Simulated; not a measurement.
Two structures, one formula

Two relaxed structures of C2H6BO (charge +1), singlet (PBE0-D4/def2-TZVP; forces vanish, vibrations not checked).

A:

C1  (-0.561, 0.772, -0.634)
C2  (-0.356, -0.361, 0.294)
B3  (-0.162, 1.050, 0.818)
O4  (0.736, -1.426, 0.094)
H5  (-1.412, 0.832, -1.300)
H6  (0.341, 1.244, -1.062)
H7  (0.306, 1.826, 1.569)
H8  (-1.243, -0.929, 0.552)
H9  (0.926, -1.642, -0.835)
H10  (1.551, -1.273, 0.599)
(Å)

B:

```
atom    x (Å)    y (Å)    z (Å)
  C1  -0.0941  -0.6254   0.0304
  C2   0.1379   0.6620   0.0989
  B3  -0.8485   1.5767  -0.7068
  O4   0.7250  -1.5784   0.8132
  H5  -1.6985   1.0479  -1.3504
  H6  -0.7282   2.7555  -0.6556
  H7   0.9584   1.0634   0.6905
  H8  -0.8608  -1.1875  -0.4847
  H9   0.9294  -2.4226   0.3694
 H10   1.5178  -1.1850   1.2230
```

Computed with an electronic-structure code (basis: def2-TZVPP); correlated methods freeze the cores. B3LYP uses VWN-RPA correlation.

(1) Which structure is lower at CCSD(T), and by how much? (An estimate is asked for; the value comes from the calculation.)

No T1 diagnostic of these runs exceeds 0.012.

Answers

(1) By the calculation: B, by 41.3 kJ/mol (electronic energy, against the other). By their contacts, A is C₂H₆BO ([OH2][CH]1[BH][CH2]1), total charge +1 and B is C₂H₆BO ([BH2][CH][CH][OH2]), total charge +1.

All methods give the same order:

```json
{"method": "PBE-D4", "E(B) − E(A) (kJ/mol)": "-15.5"}
{"method": "r2SCAN-D4", "E(B) − E(A) (kJ/mol)": "-20.3"}
{"method": "PBE0-D4", "E(B) − E(A) (kJ/mol)": "-15.4"}
{"method": "B3LYP-D4", "E(B) − E(A) (kJ/mol)": "-37.8"}
{"method": "wB97M-V", "E(B) − E(A) (kJ/mol)": "-24.9"}
{"method": "HF", "E(B) − E(A) (kJ/mol)": "-61.8"}
{"method": "MP2", "E(B) − E(A) (kJ/mol)": "-32.6"}
{"method": "CCSD", "E(B) − E(A) (kJ/mol)": "-41.9"}
{"method": "CCSD(T)", "E(B) − E(A) (kJ/mol)": "-41.3"}
```

Labels in which every atom is bracketed show which atoms are joined, not bond orders.

For scale, one of the runs: CCSD(T)/def2-TZVPP, 208 basis functions, launched by `dft run in.yaml --threads 2 --pin off --events-out ev --progress --plain --max-ram 4352MiB`. Time: 84 s of wall clock on 2 CPU threads of an Arm Neoverse V2; the host was shared. Peak host memory: 3 GiB.
